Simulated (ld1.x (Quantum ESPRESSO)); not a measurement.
**Pseudopotential generation for selenium (Se): PAW, LDA (PZ), scalar-relativistic.**

* Element: selenium
* Generator: ld1.x (Quantum ESPRESSO) 7.5
* Type: PAW
* Functional: LDA (PZ)
* Relativity: scalar-relativistic
* Frozen core: [Ar]
* Valence charge: 16
* Reference configuration: 3d10 4s2 4p4
* Partial waves: 4s (bound): rcut 0.90, rcutus 1.20 bohr; 4s channel at -0.2 Ry: rcut 0.90, rcutus 1.20 bohr; 4p (bound): rcut 1.65, rcutus 2.00 bohr; 4p channel at 0.6 Ry: rcut 1.65, rcutus 2.00 bohr; 3d (bound): rcut 1.25, rcutus 1.35 bohr; 3d channel at -3.5 Ry: rcut 1.25, rcutus 1.35 bohr
* Local potential: all-electron potential smoothed inside 1.70 bohr (lloc = -2)
* Core correction: Bessel-smoothed model core inside 0.60 bohr
* Augmentation charge: PSQ, inside the norm-conserving radii

All-electron outer shells of the reference configuration (LDA (PZ), scalar-relativistic, ld1.x):

```
shell  level (eV)  outermost node (bohr)  outermost maximum (bohr)
   3s     -212.67                   0.24                      0.50
   3p     -152.70                   0.21                      0.50
   3d      -53.39                      –                      0.45
   4s      -17.49                   0.70                      1.51
   4p       -6.66                   0.74                      1.80
```

Q: Does the generator finish with these settings?

A: No. ld1.x (Quantum ESPRESSO) 7.5 stopped with "new_paw_hamiltonian: negative rho": the pseudo-density turned negative during the self-consistent test, most likely because a state had been found with a wrong node count and its wave set to zero before. Before that it printed "Warning: n=1, l=0 expected 0 nodes, found 1".

Timing: the run behind this lasted 0.54 s of wall time on one thread (processor not recorded).
